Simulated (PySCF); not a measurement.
**Electric field gradients and quadrupole coupling constants**

Compound: CBrF₃.
Structure used (PBE0-D3(BJ)/def2-TZVP), in Å, numbered top down from 1:
```
atom  x, y, z in Å
F1    -1.3388   -0.1691   -0.3038
C2    -0.0746    0.0869   -0.0201
F3    -0.0249    0.8252    1.0737
F4     0.4572    0.7685   -1.0190
Br5    0.8930   -1.5630    0.2458
```

Field gradients from the PBE0/pcSseg-2 density (PySCF, non-relativistic), principal values in atomic units, ordered |Vxx| ≤ |Vyy| ≤ |Vzz|:

```tsv
atom	Vxx	Vyy	Vzz
Br5	-4.0963	-4.0980	8.1943
```

**Question.** Find the asymmetry η = (Vxx − Vyy)/Vzz and the couplings χ = eQV/h (234.96 MHz × Q in barn × V in au), with Q(79Br) = 0.313 b.

**Answer.** 
| atom | environment | nucleus | η | χzz (MHz) | χxx (MHz) | χyy (MHz) |
| --- | --- | --- | --- | --- | --- | --- |
| Br5 | alkyl bromine | 79Br | 0.00 | 602.6 | -301.3 | -301.4 |

The gradient is axial or nearly so (η below 0.05) at Br5. The tensor is traceless: Vxx + Vyy + Vzz = 0.

**Question.** What is Vzz at Br5 in SI units (1 au = 9.71736 × 10²¹ V/m²)?

**Answer.** 8.1943 au = 79.627 × 10²¹ V/m².

Isolated species at its PBE0-D3(BJ)/def2-TZVP geometry, gas phase. The calculation is non-relativistic, for bromine too.

The run behind these numbers computed NMR shieldings as well. The run took 24 s wall on one thread, Intel Xeon Platinum 8259CL at 2.50 GHz (x86_64), shared host with 96 logical CPUs at a one-minute load of 42, and the process peaked at 1.0 GiB of memory.
